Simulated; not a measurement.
Species: the radon ion Rn17+. Configuration: [Xe] 4f14 5d1. Method: scalar-relativistic Kohn-Sham, LB94 model potential, spin-polarised, spherical densities, finite nucleus; open shells are filled with parallel spins first (spin-orbit coupling, left out, can overturn this in heavy ions); Fermi nuclear charge, rms radius 5.6915 fm; computed with a radial shooting solver on a logarithmic mesh with Libxc functionals.

Normalised radial functions P(r) = r R(r), r in bohr:

| r | 5s down |
|---|---|
| 0.0009966 | 0.1218 |
| 0.001499 | 0.1588 |
| 0.002254 | 0.2010 |
| 0.003362 | 0.2419 |
| 0.005056 | 0.2705 |
| 0.007543 | 0.2628 |
| 0.01134 | 0.1847 |
| 0.01692 | 0.0116 |
| 0.02545 | -0.2390 |
| 0.03827 | -0.4133 |
| 0.05709 | -0.2530 |
| 0.08585 | 0.2973 |
| 0.1281 | 0.5772 |
| 0.1926 | -0.1545 |
| 0.2873 | -0.8458 |
| 0.4321 | 0.1612 |
| 0.6498 | 1.3955 |
| 0.9694 | 0.9575 |
| 1.458 | 0.1782 |
| 2.175 | 0.0068 |

5s down: eigenvalue -544.13 eV, 4 radial nodes at r = 0.0173, 0.0702, 0.182, 0.415 bohr, <r> = 0.733 bohr, 90 % of the charge inside 1.03 bohr.

The run behind this took 0.45 s of wall time on one thread (processor not recorded).
